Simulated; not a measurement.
A set of 12 reactions (ligand exchange), with CCSD(T)/CBS values in kJ/mol:

```json
{"reaction": "`NB(S)O[SiH3]` + CH₃OH → `COB(S)O[SiH3]` + NH₃", "ΔE": "-29.7"}
{"reaction": "`N[Si]Cl` + `[SiH3]N[SiH3]` → `N[Si]N([SiH3])[SiH3]` + HCl", "ΔE": "38.9"}
{"reaction": "`COB(F)Br` + H₂S → `COB(S)Br` + H–F", "ΔE": "67.3"}
{"reaction": "`FCO[SiH2]Br` + `[OH][AlH2]` → `[AlH2][O][SiH2]Br` + `OCF`", "ΔE": "-29.3"}
{"reaction": "`[SiH3][GeH2][SiH3]` + `O[SiH3]` → `[SiH3][O][GeH2][SiH3]` + SiH₄", "ΔE": "-9.6"}
{"reaction": "`[OH][GeH]([OH])[O][SiH3]` + `C/N=C\\N` → `C/N=C/N[SiH3]` + `[OH][GeH]([OH])[OH]`", "ΔE": "37.5"}
{"reaction": "`[SiH3][O][Ge][O][SiH3]` + H₂S → `[SiH3]S` + `[OH][Ge][O][SiH3]`", "ΔE": "44.0"}
{"reaction": "`[NH2][Zr]([F])([Cl])[Cl]` + `CNC` → `C[N](C)[Zr]([NH2])([F])[Cl]` + HCl", "ΔE": "84.0"}
{"reaction": "`C=[N][Al]([NH2])[OH]` + NH₃ → `[NH2][Al]([NH2])[OH]` + `C=N`", "ΔE": "-24.8"}
{"reaction": "`N[CH2][Ga]([NH2])[OH]` + `CNC` → `C[N](C)[Ga]([NH2])[OH]` + CH₃NH₂", "ΔE": "-53.4"}
{"reaction": "`FC[SiH]1CC1` + PH₃ → `P[SiH]1CC1` + `CF`", "ΔE": "-49.0"}
{"reaction": "`[OH][Sn]([F])([F])[F]` + CH₃OH → `C[O][Sn]([F])([F])[F]` + H₂O", "ΔE": "-2.3"}
```

Gas-phase electronic energies from the program, PBE0-D4/def2-TZVP geometries. CBS: MP2 limit from def2 TZ/QZ plus the TZ coupled-cluster correction, frozen cores. This one scheme is used for every species. Double bonds are as drawn, so ΔE can hold a change between cis and trans. Functionals use def2-TZVPP. B3LYP here is the variant with VWN-RPA as its local correlation; programs differ in this. Elements past krypton have def2 core potentials. For Br, Ga, Ge, Sn, Zr outer-core shells are correlated without core-valence functions, which leaves a few kJ/mol of doubt a bond. Scalar relativity is left out up to krypton. Each species was taken in one conformer, which may not be the lowest.

Question: Give the mean, mean absolute and largest difference (level minus CCSD(T)/CBS, kJ/mol) for: r2SCAN-D4, PBE0-D4, B3LYP-D4, ωB97X-V, ωB97M-V, B2PLYP, PBE0, B3LYP, MP2/def2-TZVPP, CCSD(T)/def2-TZVPP, HF/def2-QZVPP, MP2/def2-QZVPP, HF/CBS(def2), CCSD/CBS(def2). (Estimate.)

Answer: The calculation gave: 
```csv
level,mean,mean absolute,largest
r2SCAN-D4,2.7,3.9,7.9
PBE0-D4,1.8,5.1,11.3
B3LYP-D4,2.5,3.4,10.4
ωB97X-V,2.6,3.9,9.9
ωB97M-V,3.3,4.2,10.6
B2PLYP,3.1,4.5,12.2
PBE0,3.9,7.7,-15.1
B3LYP,6.2,7.8,19.4
MP2/def2-TZVPP,-2.2,3.1,-6.7
CCSD(T)/def2-TZVPP,-0.7,2.7,-5.2
HF/def2-QZVPP,7.5,15.3,35.2
MP2/def2-QZVPP,-1.8,2.3,-6.6
HF/CBS(def2),7.5,15.4,35.4
CCSD/CBS(def2),1.5,2.1,5.3
```

The largest T1 diagnostic in the set is 0.016, for `[NH2][Zr]([F])([Cl])[Cl]` (customary mark 0.02).

CCSD(T)/CBS is a level of theory with its own doubt, and the functionals carry their triple-zeta basis error, so these figures describe this set and don't rank the functionals.

Wall-clock times of runs on species here (2 to 15 atoms): PBE0-D4/def2-TZVPP single point (43 runs), 0.15 to 6 s each on 2 to 4 threads, plus one NVIDIA H100 GPU for 4 of the runs; B97M-V/def2-TZVPP single point (34 runs), 0.45 to 16 s each on 2 to 4 threads, plus one NVIDIA H100 GPU for 2 of the runs; MP2/def2-QZVPP single point (29 runs), 2.4 to 40 s each on 2 to 4 threads, plus one NVIDIA H100 GPU for 6 of the runs; PBE0-D4/def2-TZVP vibrational analysis (33 runs), 0.8 s to 4.2 min each on 2 to 4 threads, plus one NVIDIA H100 GPU for 2 of the runs. They ran on various AMD EPYC, Arm Neoverse and Intel Xeon processors (where recorded). Some hosts and some GPUs were shared, and the program was a development build.
